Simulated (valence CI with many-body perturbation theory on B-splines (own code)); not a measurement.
## Energy levels of Pa⁵⁰⁺

Computed by configuration interaction combined with many-body perturbation theory (CI+MBPT): five valence electrons over a frozen Dirac-Fock core [Kr], a basis of 7 s, 7 p, 8 d, 6 f, 4 g, 1 h functions for each j, with the one-electron correlation potential Σ1 (screened to all orders), the two-electron term Σ2, the three-electron term Σ3, Breit, model QED; selected single and double excitations, second order for the rest, scaled by the run's own slope (own B-spline code, finite nucleus).

No measured spectrum was set against this ion. As an estimate, large intervals hold to a few tenths of a per cent, small ones and those within an open d or f shell to about a per cent. Excitations out of the core, of the other parity, are not computed and may begin above about 181 eV (a cautious bound); beyond it only levels of the ground parity were kept, without lifetimes.

Levels 1 to 37 of 37, with energies above the lowest level, (4d3/2^4 4d5/2) J=5/2. "Leading %" is the weight of the configuration and term that name the level; weights of strongly mixed levels are sums over their largest components and can fall short. In the jj column 3d3/2^4 stands for four electrons in 3d with j = 3/2. Lifetimes count E1, E2, E3, M1 and M2 decay at the calculated energies, and are blank where another channel may lead or the interval is too uncertain; long ones can be off by a factor of two.

```csv
No.,Configuration,Term,J,E (cm⁻¹),Leading %,g,Lifetime,Leading jj
1,4d5,2D,5/2,0,27,1.247,,4d3/2^4 4d5/2 (98 %)
2,4d5,6S,5/2,378940,32,1.329,599 ns,4d3/2^3 4d5/2^2 (97 %)
3,4d5,4G,7/2,427220,30,1.170,1.31 μs,4d3/2^3 4d5/2^2 (99 %)
4,4d5,4D,3/2,434320,38,1.130,620 ns,4d3/2^3 4d5/2^2 (99 %)
5,4d5,2H,11/2,437390,46,1.096,,4d3/2^3 4d5/2^2 (99 %)
6,4d5,2G,9/2,457800,35,1.131,1.04 ms,4d3/2^3 4d5/2^2 (99 %)
7,4d5,2D,5/2,473260,38,1.124,37.2 μs,4d3/2^3 4d5/2^2 (98 %)
8,4d5,2F,7/2,490150,40,1.062,29.1 μs,4d3/2^3 4d5/2^2 (99 %)
9,4d5,4P,1/2,490340,35,1.735,188 μs,4d3/2^3 4d5/2^2 (96 %)
10,4d5,2D,3/2,566120,65,0.805,8.43 μs,4d3/2^3 4d5/2^2 (96 %)
11,4d5,6S,5/2,800660,38,1.336,309 ns,4d3/2^2 4d5/2^3 (97 %)
12,4d5,4D,7/2,839110,52,1.211,536 ns,4d3/2^2 4d5/2^3 (99 %)
13,4d5,4G,11/2,845120,51,1.095,798 ns,4d3/2^2 4d5/2^3 (99 %)
14,4d5,4G,9/2,851300,64,1.144,800 ns,4d3/2^2 4d5/2^3 (99 %)
15,4d5,4D,1/2,867750,79,0.425,428 ns,4d3/2^2 4d5/2^3 (99 %)
16,4d5,2I,13/2,870190,100,1.070,4.04 μs,4d3/2^2 4d5/2^3 (100 %)
17,4d5,4P,3/2,876490,54,1.162,327 ns,4d3/2^2 4d5/2^3 (99 %)
18,4d5,2F,5/2,879790,42,1.020,576 ns,4d3/2^2 4d5/2^3 (99 %)
19,4d5,2H,9/2,905550,52,1.104,513 ns,4d3/2^2 4d5/2^3 (100 %)
20,4d5,2G,7/2,914030,61,0.985,1.62 μs,4d3/2^2 4d5/2^3 (99 %)
21,4d5,4F,5/2,919990,65,1.053,473 ns,4d3/2^2 4d5/2^3 (99 %)
22,4d5,2D,3/2,920500,82,0.865,1.23 μs,4d3/2^2 4d5/2^3 (96 %)
23,4d5,4P,1/2,946690,49,1.744,669 ns,4d3/2^2 4d5/2^3 (94 %)
24,4d5,2G,7/2,950500,48,1.030,964 ns,4d3/2^2 4d5/2^3 (98 %)
25,4d5,2G,9/2,985840,81,1.104,1.77 μs,4d3/2^2 4d5/2^3 (99 %)
26,4d5,2P,3/2,1042900,74,1.181,1.70 μs,4d3/2^2 4d5/2^3 (98 %)
27,4d5,2D,5/2,1063100,82,1.178,1.06 μs,4d3/2^2 4d5/2^3 (97 %)
28,4d5,4P,5/2,1269800,33,1.257,211 ns,4d3/2 4d5/2^4 (98 %)
29,4d5,2F,7/2,1310000,28,1.183,305 ns,4d3/2 4d5/2^4 (99 %)
30,4d5,4D,3/2,1320300,32,1.019,247 ns,4d3/2 4d5/2^4 (99 %)
31,4d5,2H,11/2,1320800,53,1.075,396 ns,4d3/2 4d5/2^4 (99 %)
32,4d5,2G,9/2,1345600,49,1.118,429 ns,4d3/2 4d5/2^4 (99 %)
33,4d5,2D,5/2,1363700,56,1.110,394 ns,4d3/2 4d5/2^4 (97 %)
34,4d5,2G,7/2,1377400,48,1.024,425 ns,4d3/2 4d5/2^4 (99 %)
35,4d5,2P,1/2,1400400,41,1.404,421 ns,4d3/2 4d5/2^4 (96 %)
36,4d5,2D,3/2,1470900,73,0.852,,4d3/2 4d5/2^4 (97 %)
37,4d5,2D,5/2,1773300,35,1.163,,4d5/2^5 (98 %)
```

The ionisation energy to 4d4 3P_0 of the next ion comes out as 2838.5 eV (NIST: 2837 ± 4 eV (theoretical)). All 37 levels together are meant to be complete up to 1455800 cm⁻¹.

Time and hardware: the run behind this took 6.3 min on one thread of Intel Xeon at 2.3 GHz. The host was shared with other jobs, which can slow a run.
